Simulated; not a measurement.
All-electron atom: Pr2+ in [Xe] 4f3.

All-electron calculation, Dirac Kohn-Sham, RPBE, spin-unpolarised, spherical densities, point nucleus; open shells fill j = l - 1/2 first. Program: a radial shooting solver on a logarithmic mesh with Libxc functionals.

Energy parts (eV):
total: -251499.00
kinetic: 270541.24
electron-nucleus: -612994.15
Hartree: 96853.37
exchange-correlation: -5899.46

Orbitals (lengths in bohr, moments of r in powers of bohr; r(max) is where P^2 peaks):
orbital  occ.  eigenvalue (eV)   r(max)   <1/r>
1s1/2       2        -41794.21  0.01541   64.71
2s1/2       2        -6731.132  0.08739   15.28
2p1/2       2        -6361.310  0.06651   15.26
2p3/2       4        -5879.103  0.07186   13.77
3s1/2       2        -1461.876   0.2492   5.528
3p1/2       2        -1304.794   0.2361   5.440
3p3/2       4        -1209.239   0.2476   5.067
3d3/2       4        -935.6224   0.1986   4.935
3d5/2       6        -915.0287   0.2019   4.840
4s1/2       2        -300.5897   0.5794   2.290
4p1/2       2        -241.8322   0.5879   2.184
4p3/2       4        -221.3059   0.6126   2.061
4d3/2       4        -124.9429   0.6314   1.840
4d5/2       6        -121.3430   0.6396   1.809
4f5/2       3         -13.8774   0.6903   1.200
4f7/2       0         -13.5321   0.6955   1.186
5s1/2       2         -51.6232    1.356  0.8796
5p1/2       2         -36.0185    1.488  0.7737
5p3/2       4         -33.2158    1.558  0.7315
5d3/2       0         -13.6145    2.109  0.4864
5d5/2       0         -13.3801    2.143  0.4781
6s1/2       0         -13.2846    3.452  0.3383
6p1/2       0          -9.9618    3.970  0.2901
6p3/2       0          -9.5488    4.109  0.2806

The highest occupied level is 4f5/2 at -13.877 eV. Summed over all electrons, <r^2> = 42.74 bohr^2, which gives a Langevin (diamagnetic) susceptibility term of -33.8 x 10^-6 cm^3/mol. For comparison, the ionisation energy in NIST's Atomic Spectra Database is 21.624 eV (measured). In exact Kohn-Sham theory the highest level is minus the ionisation energy, but local and semilocal functionals leave it too shallow, through self-interaction and a potential that decays too fast; potentials with the right tail come closer.

Beside tabulated values, note that spin-unpolarised runs miss the spin-polarisation part of the exchange energy of open shells.

Timing: the calculation behind this took 0.19 s of wall time on one thread (processor not recorded).
